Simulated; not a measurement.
Spin states of CH2O ([CH]O). Each multiplicity (1, 3) was relaxed separately, from its own r2SCANh/def2-TZVP geometry; that of the singlet:

```xyz
4

C      0.5099     0.0732    -0.4295
O     -0.5362    -0.0658     0.3445
H      1.3578     0.0459     0.2908
H     -1.3315    -0.0533    -0.2057
```

Charge 0. Energies are electronic, without zero-point terms. Only these multiplicities were tried. The multiplicity alone is fixed; the spatial state is the one that the search reached.

Task: What spin state does frozen-core CCSD(T)/def2-TZVP (restricted for the singlet, unrestricted otherwise) prefer here?

Result: Singlet < triplet. The singlet lies lowest; the triplet follows 26.4 kcal/mol above it.

```csv
state,ΔE (kcal/mol),<S²> of the reference,point group,bonding,Hessian
singlet,0.0,0.00,Cs,same bonds,minimum
triplet,26.4,2.01,C1,same bonds,minimum
```

- singlet: Bonds (Å): C1–O2 1.317, C1–H3 1.116, O2–H4 0.971; angles (°): O2–C1–H3 102.2, C1–O2–H4 107.6.
- triplet: Bond lengths (Å): C1–O2 1.342, C1–H3 1.092, O2–H4 0.970; angles (°): O2–C1–H3 123.7, C1–O2–H4 110.1.

singlet: The log notes that the restricted HF determinant, a minimum among restricted ones, is lowered by spin polarisation, as is common in HF with low-lying triplets, stretched bonds or diradicals.
